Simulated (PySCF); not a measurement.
C7H15, charge +1, singlet, geometry from GFN2-xTB (a state made from the parent by changing its charge). Base run: B3LYP/STO-3G in PySCF.

The PySCF input:
```python
from pyscf import gto, scf, dft

mol = gto.Mole()
mol.atom = '''
    C     3.47420869    0.40358862    0.07367201
    C     2.17633791   -0.20739114   -0.43100347
    C     1.07334867   -0.14286950    0.64513119
    C    -0.13220600   -0.86827314    0.37715738
    C    -1.44995206   -0.41770397    0.69334418
    C    -1.88156466    0.23607178   -0.68777411
    C    -3.30521942    0.74619707   -0.54135702
    H     3.88569970   -0.16906613    0.90077847
    H     3.32303395    1.42920165    0.40054664
    H     4.20822244    0.41230443   -0.72717298
    H     1.82786689    0.34838106   -1.30343888
    H     2.34437479   -1.24154110   -0.73347462
    H     1.48960521   -0.69135985    1.51276595
    H     0.89402059    0.87864220    0.99326117
    H    -0.03867985   -1.78912068   -0.19379634
    H    -1.49056726    0.35293871    1.46150057
    H    -2.15876064   -1.22043694    0.89088755
    H    -1.20832081    1.05954441   -0.92267659
    H    -1.82975311   -0.50715884   -1.48241198
    H    -3.38450738    1.49121788    0.24528080
    H    -3.59138228    1.21064241   -1.48376030
    H    -4.00057116   -0.06190781   -0.33331064
'''
mol.basis = 'sto-3g'
mol.charge = 1
mol.verbose = 4
mol.build()

mf = dft.RKS(mol)
mf.xc = 'b3lyp'
mf.kernel()
```

Each row names what was changed in the base input (with any setting that the change needs).

```csv
change,basis functions,E (Eh),HOMO (eV),HOMO-LUMO gap (eV)
base,50,-272.22564,-12.77,4.97
basis = x2c-SVPall; relativity = spin-free X2C; nucleus = Gaussian (with mol.nucmod = 'G'),173,-275.38002,-13.44,4.89
basis = jorge-DZP-DKH; relativity = spin-free X2C; nucleus = Gaussian (with mol.nucmod = 'G'),180,-275.58371,-13.38,4.92
basis = jorge-DZP-DKH; relativity = spin-free X2C,180,-275.58373,-13.38,4.92
basis = x2c-SVPall; relativity = spin-free X2C,173,-275.38004,-13.44,4.89
basis = cc-pVDZ-DK; relativity = spin-free X2C; nucleus = Gaussian (with mol.nucmod = 'G'),173,-275.58877,-13.39,4.95
basis = jorge-DZP-DKH; relativity = none,180,-275.47701,-13.38,4.92
basis = cc-pVDZ-DK; relativity = none,173,-275.48024,-13.39,4.95
basis = cc-pVDZ-DK; relativity = spin-free X2C,173,-275.58880,-13.39,4.95
basis = x2c-SVPall; relativity = none,173,-275.27870,-13.44,4.89
```

Absolute energies of different levels of theory aren't comparable as measures of quality.

Basis sets contracted for a relativistic Hamiltonian are a mismatch without it, so the rows without relativity aren't non-relativistic limits. No row has spin-orbit coupling; sets with core potentials leave out the core electrons.
